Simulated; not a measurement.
The same redistribution along the group Mg, Zn, Cd.

Gas-phase electronic energies from the program, PBE0-D4/def2-TZVP geometries. CBS: MP2 limit from def2 TZ/QZ plus the TZ coupled-cluster correction, frozen cores. Functionals use def2-TZVPP. Elements past krypton have def2 core potentials. For Cd, Mg outer-core shells are correlated without core-valence functions, which leaves a few kJ/mol of doubt a bond. Scalar relativity is left out up to krypton. One conformer a species, not always the lowest.

```tsv
reaction	B2PLYP (kJ/mol)	MP2/CBS(def2) (kJ/mol)	PBE0-D4 (kJ/mol)	PBE-D4 (kJ/mol)	CCSD(T)/CBS(def2) (kJ/mol)
`[SiH3][O][Mg][O][SiH3]` + `N[SiH2]C=O` → `[NH2][Mg][O][SiH3]` + `O=C[SiH2]O[SiH3]`	35	40	36	34	39
`[SiH3][O][Zn][O][SiH3]` + `N[SiH2]C=O` → `[NH2][Zn][O][SiH3]` + `O=C[SiH2]O[SiH3]`	-22	-23	-22	-24	-21
`[SiH3][O][Cd][O][SiH3]` + `N[SiH2]C=O` → `[NH2][Cd][O][SiH3]` + `O=C[SiH2]O[SiH3]`	-31	-35	-30	-31	-33
```

Largest T1 diagnostic: 0.015, for `[SiH3][O][Zn][O][SiH3]`.

Wall times of runs on species here: CCSD(T)/def2-TZVPP single point (6 runs), 8 s to 3.1 min each. They ran on 2 to 4 threads of various AMD EPYC, Arm Neoverse and Intel Xeon processors (where recorded), plus one NVIDIA H100 GPU for one of the runs. Some shared hosts and GPUs; development build.
